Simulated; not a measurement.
Geometry optimisation, RKS B3LYP-D4/def2-SVP.

The input (input.yaml):

```yaml
crystal:
  periodic: [false, false, false]
  atoms:
    - { symbol: C, position_ang: [0.5651, 0.1929, 0.547] }
    - { symbol: C, position_ang: [-0.3808, -0.1588, -0.3782] }
    - { symbol: Cl, position_ang: [-1.497, 0.9973, -1.0834] }
    - { symbol: Br, position_ang: [-0.4354, -1.9126, -0.9541] }
    - { symbol: H, position_ang: [1.2125, -0.4709, 0.9679] }
    - { symbol: H, position_ang: [0.5777, 1.2881, 0.8546] }
basis:
  gaussian: { orbitals: def2-SVP }
hamiltonian:
  xc: b3lyp
  dispersion: d4
relax:
  f_tol: 0.015
  max_steps: 40
```

Command:

```bash
$ dft run input.yaml --threads 1 --pin off --max-ram 2048MiB --backend cpu --events-out ev --progress --plain --runs-dir out
```

**Question.** Where does it end, and by what steps?

**Answer.** The forces met the threshold. After 5 steps the energy has fallen by 0.246 eV; Br4 moved furthest, 0.06 Å.

```json
{"step": "0", "energy less start (eV)": "0.0000", "largest force component (eV/Å)": "3.660", "accepted": "yes"}
{"step": "1", "energy less start (eV)": "-0.2140", "largest force component (eV/Å)": "0.889", "accepted": "yes"}
{"step": "2", "energy less start (eV)": "-0.2314", "largest force component (eV/Å)": "0.501", "accepted": "yes"}
{"step": "3", "energy less start (eV)": "-0.2445", "largest force component (eV/Å)": "0.078", "accepted": "yes"}
{"step": "4", "energy less start (eV)": "-0.2454", "largest force component (eV/Å)": "0.042", "accepted": "yes"}
{"step": "5", "energy less start (eV)": "-0.2455", "largest force component (eV/Å)": "0.008", "accepted": "yes"}
```

```xyz
6
Properties=species:S:1:pos:R:3
C 0.541 0.242 0.545
C -0.352 -0.137 -0.368
Cl -1.488 0.958 -1.089
Br -0.479 -1.932 -0.982
H 1.238 -0.478 0.975
H 0.582 1.283 0.872
```

Whether the end is a true minimum wasn't checked by a vibrational analysis.

Time of the run: 33 s on 1 thread of Intel(R) Xeon(R) Processor @ 2.70GHz, with other jobs on the host, peak memory 0.2 GiB.
